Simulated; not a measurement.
InCp* (C10H15In). Total charge 0; singlet. Geometry PBE-D4/def2-SVP, basis def2-TZVP.

```xyz
26

In    2.0587    0.0060   -1.3400
C     0.9459   -1.9674    1.6273
C     0.4886   -0.8854    0.6915
C     0.6265    0.5316    0.9095
C     1.2533    1.1774    2.1118
C    -0.0658    1.2146   -0.1530
C    -0.2863    2.6969   -0.2522
C    -0.6319    0.2193   -1.0273
C    -1.5422    0.4893   -2.1911
C    -0.2896   -1.0785   -0.5050
C    -0.7807   -2.3976   -1.0290
H     0.1697   -2.1993    2.3909
H     1.8620   -1.6802    2.1816
H     1.1626   -2.9155    1.0955
H     1.6229    2.1987    1.8909
H     2.1096    0.5919    2.5031
H     0.5243    1.2740    2.9475
H    -0.3933    3.0337   -1.3029
H    -1.2145    3.0066    0.2788
H     0.5463    3.2738    0.1980
H    -1.2977    1.4433   -2.6999
H    -2.6049    0.5629   -1.8677
H    -1.4955   -0.3146   -2.9527
H    -0.9664   -2.3690   -2.1213
H    -1.7401   -2.6940   -0.5484
H    -0.0613   -3.2187   -0.8358
```

| run | HOMO (eV) | LUMO (eV) |
| --- | --- | --- |
| A | -4.63 | -1.36 |
| B | -5.14 | -1.09 |
| C | -5.52 | -0.75 |
| D | -7.56 | 0.76 |
| E | -5.63 | -0.61 |
| F | -4.78 | -1.14 |

In the def2 sets In takes a core potential; there is no spin–orbit coupling. HSE06 is defined as in plane-wave codes, on full-range PBE exchange. Single mean-field runs in def2-TZVP are fitted with def2-universal-jkfit.

Problem. The runs used HSE06, PBE, PBE0, r2SCAN, r2SCAN0, ωB97X-V. Estimate which is which.

Solution. A PBE (0 % exact exchange); B HSE06 (range-separated); C PBE0 (25 % exact exchange); D ωB97X-V (range-separated); E r2SCAN0 (25 % exact exchange); F r2SCAN (0 % exact exchange). Exact exchange lowers occupied and raises empty levels; among semilocal functionals meta-GGAs tend to open the gap a little, and such runs are hard to tell apart. The gap grows from 3.27 eV (PBE) to 8.31 eV (ωB97X-V).

Cost: 6 timed runs behind this (inputs of 26 atoms) needed 2.2 to 3.9 s of wall time each (median 2.7 s), on one NVIDIA H100 GPU, with 2 threads of AMD EPYC 7R13. Among them: PBE-D4/def2-TZVP single point, 2.6 s; wB97X-V/def2-TZVP single point, 3.9 s. Launch command: `dft run in.yaml --threads 2 --pin off --events-out ev --progress --plain --max-ram 22528MiB --backend cuda --devices 0, --max-vram 18GiB`. This isn't a like-for-like benchmark. The hosts and some GPUs were shared, and the program was a development build.
